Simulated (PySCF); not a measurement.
A side-by-side comparison of computed properties.

First species: C₅H₉NO.
Geometry (GFN2-xTB, Å), atoms numbered from 1 in this order:
```
atom  x, y, z in Å
C1    -1.319    1.185    0.134
N2    -0.773   -0.147    0.074
C3    -1.726   -1.224    0.124
C4     0.543   -0.376    0.177
C5     1.552    0.524    0.300
C6     2.906    0.051    0.352
O7     3.263   -1.110    0.288
H8    -1.439    1.526    1.167
H9    -0.663    1.879   -0.388
H10   -2.295    1.196   -0.351
H11   -2.421   -1.153   -0.717
H12   -1.213   -2.181    0.073
H13   -2.306   -1.188    1.053
H14    0.837   -1.418    0.136
H15    1.389    1.586    0.370
H16    3.659    0.858    0.465
```

Second species: C5H6F3P.
Numbering: `[CH2:1]=[C:2]([CH3:3])[PH:4][C:5]([F:6])=[C:7]([F:8])[F:9]` (hydrogens: H10, H11 on C1; H12, H13, H14 on C3; H15 on P4)

Geometry (GFN2-xTB, Å), atoms numbered from 1 in this order:
```
atom  x, y, z in Å
C1    -1.2476   -1.4062   -0.4841
C2    -1.0512   -0.3063    0.2280
C3    -1.8632    0.9421    0.0891
P4     0.2327   -0.2343    1.5497
C5     1.5070    0.6494    0.5622
F6     1.2588    1.9614    0.3733
C7     2.6533    0.1550    0.1088
F8     3.5992    0.8204   -0.5384
F9     2.9921   -1.1229    0.2456
H10   -2.0208   -1.4584   -1.2341
H11   -0.6568   -2.2970   -0.3480
H12   -2.3435    1.1786    1.0390
H13   -1.2252    1.7859   -0.1735
H14   -2.6268    0.8290   -0.6768
H15    0.7878   -1.4886    1.2951
```

Levels: PBE0/pcSseg-1 for dipole moment, HOMO energy, LUMO energy and HOMO–LUMO gap; GFN2-xTB for rotational constant A and rotational constant C. Geometries: GFN2-xTB. Each species is one conformer at its optimised geometry, gas phase, non-relativistic unless stated; the electronic structure was computed with PySCF and density fitting.

Dipoles, sizes and rotational constants follow the conformer. The torsions of the flexible species, by atom-mapped SMILES:
- `[CH3:1][N:2]([CH3:3])/[CH:4]=[CH:5]/[CH:6]=[O:7]`: C1–N2–C4–C5 -2°, C4–C5–C6–O7 0°
- `[CH2:1]=[C:2]([CH3:3])[PH:4][C:5]([F:6])=[C:7]([F:8])[F:9]`: C1–C2–P4–C5 100°, C2–P4–C5–F6 75°

Q: Which has the higher LUMO energy?

A: The second: -0.52 eV against -0.71 eV, a difference of 0.19 eV.

Q: Which of the two has the higher HOMO energy, and by how much?

A: The first: -6.09 eV against -7.06 eV, a difference of 0.97 eV.

Q: Which has the higher dipole moment?

A: The first: 5.93 D against 1.84 D, a difference of 4.09 D.

Q: Which has the higher rotational constant A?

A: The first: 6.428 GHz against 2.160 GHz, a difference of 4.268 GHz.

Q: Which of the two has the higher rotational constant C, and by how much?

A: The first: 1.130 GHz against 0.747 GHz, a difference of 0.383 GHz.

Q: Which of the two has the higher HOMO–LUMO gap, and by how much?

A: The second: 6.54 eV against 5.38 eV, a difference of 1.16 eV.

On the first: In atomic units the dipole is 2.33 e·bohr (1 au = 2.5417 D).

On the second: In atomic units the dipole is 0.73 e·bohr (1 au = 2.5417 D).

Time and hardware: of two timed runs behind this (PBE0/pcSseg-1 NMR shielding; inputs of 15 to 16 atoms), the shorter needed 17 s of wall time and the longer 33 s, on one thread of Arm Neoverse V2 (where recorded). Some hosts were shared with other jobs.
